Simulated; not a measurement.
Reactions of `[CH3][Sn]([F])([F])[I]`.

Computed with an electronic-structure code on PBE0-D4/def2-TZVP structures; ΔE is electronic, products minus reactants. CCSD(T)/CBS is the MP2 limit (def2-TZVPP, def2-QZVPP) plus CCSD(T) − MP2 in def2-TZVPP, frozen cores. This one scheme is used for every species. def2 core potentials past Kr. For Br, I, Sn outer-core shells are correlated without core-valence functions, which leaves a few kJ/mol of doubt a bond. Scalar relativity is left out up to krypton. One conformer a species, not always the lowest.

Order these by ΔE at CCSD(T)/CBS, lowest first. (Best estimate.)
A. `[CH3][Sn]([F])([F])[I]` + HBr → `[CH3][Sn]([F])([F])[Br]` + HI
B. `[CH3][Sn]([F])([F])[I]` + H₂S → `[CH3][Sn]([F])([F])[SH]` + HI
C. `[CH3][Sn]([F])([F])[I]` + CH₄ → `[CH3][Sn]([CH3])([F])[F]` + HI
D. `[CH3][Sn]([F])([F])[I]` → `FI` + `[CH3][Sn][F]`
E. `[CH3][Sn]([F])([F])[I]` + H₂ → `[F][SnH]([F])[I]` + CH₄
F. `[CH3][Sn]([F])([F])[I]` + HCl → `[CH3][Sn]([F])([F])[Cl]` + HI

E (-3.4 kcal/mol), A (+2.4 kcal/mol), F (+6.2 kcal/mol), B (+11.9 kcal/mol), C (+28.8 kcal/mol), D (+87.5 kcal/mol).

Largest T1 diagnostic: 0.015, for `[CH3][Sn][F]`.

Wall-clock times of runs on species here: MP2/def2-QZVPP single point (6 runs), 2.4 to 22 s each. They ran on 2 to 4 threads of AMD EPYC 7R13 or Arm Neoverse V2 (where recorded), plus one NVIDIA H100 GPU for one of the runs. Some shared hosts and GPUs; development build.
